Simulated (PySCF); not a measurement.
Someone meant to run M062X/def2-SVPD, TDA (PySCF) on acetylene (C₂H₂), singlet, geometry from GFN2-xTB.

PySCF was given this input:
```python
from pyscf import gto, scf, dft, tdscf

mol = gto.M(
    atom='''
C    -0.000000   -0.000000   -0.596862
C     0.000000    0.000000    0.596862
H     0.000000    0.000000    1.646575
H    -0.000000   -0.000000   -1.646575
''',
    basis='def2-svpd',
    charge=0,
    spin=0,
    verbose=3,
)

mf = dft.RKS(mol)
mf.xc = 'm062x'
mf.kernel()
td = mf.TDA()
td.nstates = 5
td.max_cycle = 1
td.kernel()
td.analyze()
```

Output, abridged:

```
converged SCF energy = -77.2349834454077
TD-SCF states [0, 1, 2, 3, 4] not converged.
Excitation energies (eV)
[6.62792058 7.48591141 7.48614565 8.44227591 8.44227591]

** Singlet excitation energies and oscillator strengths **
Excited State   1:      6.62792 eV    187.06 nm  f=0.0000
Excited State   2:      7.48591 eV    165.62 nm  f=0.0000
Excited State   3:      7.48615 eV    165.62 nm  f=0.0000
Excited State   4:      8.44228 eV    146.86 nm  f=0.0915
Excited State   5:      8.44228 eV    146.86 nm  f=0.0915
```

### Question
Find the mistake and give the fix.

### Answer
td.max_cycle is too small. The run doesn't converge: `TD-SCF states [0, 1, 2, 3, 4] not converged.`. Mend: leave the default.
```diff
 td.nstates = 5
-td.max_cycle = 1
 td.kernel()
```
In the mended run all five TDA states converge, at 6.32, 7.40, 7.40, 8.38 and 8.38 eV; unconverged, the lowest stood at 6.63 eV. The ground-state SCF energy, -77.23498 Eh, is the same in both runs.
